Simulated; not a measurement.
System: AlNH₅Cl, charge 0, singlet. AlNH5Cl (SMILES N.[AlH2][Cl]).
B3LYP-D3(BJ)/def2-TZVP minimum from the program:
```xyz
8

Al    -0.5503    -0.6192     0.4164
H      0.0628    -1.6059     1.4927
H     -2.0778    -0.7029     0.0065
Cl     0.2922     1.3703     0.4118
N      0.3688    -1.2644    -1.2996
H      0.1060    -0.6633    -2.0764
H      0.1359    -2.2227    -1.5463
H      1.3780    -1.1999    -1.1932
```
Charge 0, spin multiplicity 1.

Total energies in cc-pV(D+d)Z, 20 correlated electrons, 11 frozen orbitals. Open shells are spin-unrestricted; no spin-orbit coupling. Correlated methods leave the cores frozen. No relativity.

| method | program | energy (Eh) | minus CCSDT(Q) (mEh) |
|---|---|---|---|
| HF | unnamed code | -758.89551 | 450.82 |
| MP2 | unnamed code | -759.29228 | 54.05 |
| CCSD | unnamed code | -759.33593 | 10.41 |
| CCSD(T) | unnamed code | -759.34480 | 1.53 |
| CCSDT(Q) | unnamed code | -759.34633 | 0.00 |

Rough core times of the program's runs on a shared machine: CCSD(T) under 20 s, CCSDT(Q) 7 min.
